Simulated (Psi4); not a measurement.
C$_{2}$H$_{5}$O (SMILES CC[O-]), charge -1, singlet, at a GFN2-xTB geometry (a gas-phase anion, which may not be bound at this level).

Input for Psi4:
```
memory 2 GB

molecule {
-1 1
C     1.14079889   -0.41047783   -0.00910137
C    -0.15104036    0.49608328   -0.00011144
O    -1.28599144   -0.12785782    0.01201976
H     0.01912236    1.20779716    0.90182864
H     0.00273178    1.20239996   -0.90920924
H     2.05088849    0.19671438   -0.01914757
H     1.14631297   -1.04620846    0.87611273
H     1.13032475   -1.05147317   -0.89046572
}

set {
  basis 6-311g**
  scf_type pk
  puream true
  d_convergence 1e-8
  dft_radial_points 99
  dft_spherical_points 590
}

energy('cam-b3lyp')
print_variables()
```

Task: What does this run give for the total energy, nuclear repulsion energy?

Result: 
The total energy is -154.3753 Eh and the nuclear repulsion energy is 74.3465 Eh.

A gas-phase anion may not be bound at this level; its values then depend on the basis.

Task: Roughly what does it cost on one core?

Result: roughly 15 core-seconds.
